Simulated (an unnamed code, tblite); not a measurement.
Cost and result up the ladder for trans-Fe(CN)2(en)2 (C6H16FeN6) (29 atoms). Total charge 0; singlet. Geometry: r2SCAN-D4/def2-SVP.

```xyz
29

Fe    0.000    0.000    0.000
C     1.150    1.417    0.604
N     1.854    2.287    0.975
C    -1.150   -1.417   -0.605
N    -1.855   -2.285   -0.978
N    -1.552    1.298   -0.084
C    -2.415    1.011    1.078
C    -1.515    0.750    2.271
N    -0.589   -0.339    1.908
H    -1.200    2.258   -0.031
H    -2.100    1.211   -0.942
H    -3.127    1.829    1.297
H    -2.993    0.103    0.838
H    -0.903    1.642    2.481
H    -2.117    0.521    3.170
H    -1.070   -1.241    1.965
H     0.190   -0.356    2.570
N     1.555   -1.295    0.085
C     1.984   -1.543   -1.304
C     1.946   -0.219   -2.044
N     0.586    0.335   -1.909
H     2.322   -0.877    0.620
H     1.311   -2.184    0.528
H     2.990   -1.997   -1.369
H     1.258   -2.242   -1.750
H     2.638    0.496   -1.569
H     2.254   -0.352   -3.098
H    -0.052   -0.141   -2.553
H     0.599    1.327   -2.155
```

The unnamed code on 2 threads of AMD EPYC 7R13 on a shared host and a share (18 GiB) of an NVIDIA H100 80GB HBM3. Times are rough, summed over both states, and most runs start from the orbitals of an earlier one. No level here is sound enough to serve as a yardstick. The other state is a quintet at its own geometry.

The xTB rows come from tblite. LC-ωPBE has ω = 0.4 bohr⁻¹. Correlated methods freeze 17 core orbitals; core or outer-core shells of Fe are correlated, in sets that lack core-valence functions. Single mean-field runs in def2-TZVP are fitted with def2-universal-jkfit. The name describes the singlet; other states may take another shape.

Run but left out: HF/STO-3G (singlet: restricted singlet, unstable in another Hartree–Fock run and untested here); HF/def2-TZVP, MP2/def2-TZVP (singlet: restricted singlet, unstable towards broken spin symmetry); LDA (SPW92)/def2-TZVP (quintet: an occupied level 0.08 eV above an empty one).

Correlated methods converge slowly with the basis.

xTB has no spin-polarisation term.

```csv
level,functions,wall time,quintet − singlet (eV),remarks
GFN2-xTB,73,–,2.94,–
GFN1-xTB,89,–,3.05,–
PBE-D4/def2-TZVP (with forces),513,8.6 s,1.40,restricted SCF unstable in HF (singlet)
PBE0-D4/def2-TZVP,513,8.6 s,0.17,restricted SCF unstable in HF (singlet)
r2SCAN-D4/def2-TZVP,513,11 s,0.79,restricted SCF unstable in HF (singlet)
LC-ωPBE/def2-TZVP (with forces),513,11 s,0.42,restricted SCF unstable in HF (singlet)
r2SCANh-D4/def2-TZVP,513,13 s,0.35,restricted SCF unstable in HF (singlet)
RPA@PBE/def2-TZVP,513,16 s,0.25,restricted SCF unstable in HF (singlet)
```
